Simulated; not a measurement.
CH7NSi2, SMILES `NC1[SiH2][SiH2]1`. Charge 0, multiplicity 1.

```xyz
11

N    -1.219   -0.920   -0.593
C     0.098   -0.614   -0.078
Si    0.856    1.021   -0.723
Si    0.127    0.640    1.368
H    -1.709   -1.580   -0.003
H    -1.177   -1.301   -1.529
H     0.819   -1.435    0.024
H     2.302    0.991   -1.053
H     0.034    1.749   -1.716
H    -1.202    1.101    1.829
H     1.072    0.348    2.474
```

Question: List the harmonic frequencies (cm⁻¹, unscaled) at PBE0-D4/def2-TZVP. (Estimate.)

Answer: Computed: 85, 224, 308, 342, 458, 466, 516, 603, 604, 623, 670, 736, 820, 894, 906, 952, 1117, 1228, 1281, 1653, 2230, 2233, 2258, 2264, 3018, 3514, 3599.

Question: Is this a minimum?

Answer: Yes, all 27 modes are real.

Question: Give the ideal-gas thermochemistry at 298.15 K and 1 bar (rigid rotor, harmonic oscillator; point group Cs, symmetry number 1).

Answer: Zero-point energy 201.0 kJ/mol; H(298) − E = 220.7 kJ/mol; entropy 328.7 J/(mol·K), of which translation 164.9, rotation 109.2, vibration 54.6; G(298) − E = 122.8 kJ/mol. Modes under 100 cm⁻¹ are hindered rotations or soft bends, so the harmonic entropy is rough.

Wall-clock times of runs on this molecule (11 atoms): PBE0-D4/def2-TZVP relaxation, 61 s; PBE0-D4/def2-TZVP vibrational analysis, 4.7 min. They ran on 2 threads of Arm Neoverse V1. The hosts were shared, so the times are rough. The program was a development build.
